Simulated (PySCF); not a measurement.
CH$_{5}$AlO$_{2}$Se (SMILES C[O][Al]([OH])[SeH]), singlet, at a GFN2-xTB geometry (such geometries of metal compounds can be far from the true shape), atoms displaced at random by about 0.03 Å a coordinate.

Here is a job for PySCF.
```python
from pyscf import gto, scf

mol = gto.M(
    atom='''
Al    0.684903   -0.398717    0.139190
O     2.025142   -0.188076    1.036374
H     2.856191   -0.268521    1.509634
O     0.257114   -1.615073   -0.854869
C    -0.088907   -2.697146   -1.786347
H    -0.137251   -2.307503   -2.781179
H     0.693925   -3.454145   -1.706422
H    -0.913995   -3.146882   -1.417273
Se   -0.836946    1.247129    0.296435
H    -0.101553    2.019635    1.247783
''',
    basis='sto-3g',
    charge=0,
    spin=0,
    verbose=4,
)

mf = scf.RHF(mol)
mf.kernel()
g = mf.nuc_grad_method()
grad = g.kernel()
```

**Question.** What does this run give for the dipole moment, Mulliken (on the basis functions themselves) charges in atom order, nuclear repulsion energy?

**Answer.** 
The dipole moment is 3.48 D and the Mulliken (on the basis functions themselves) charges in atom order is Al1 1.20, O2 -0.62, H3 0.19, O4 -0.56, C5 -0.07, H6 0.07, H7 0.05, H8 0.08, Se9 -0.32, H10 -0.03. The nuclear repulsion energy comes out as 398.7509 Eh.
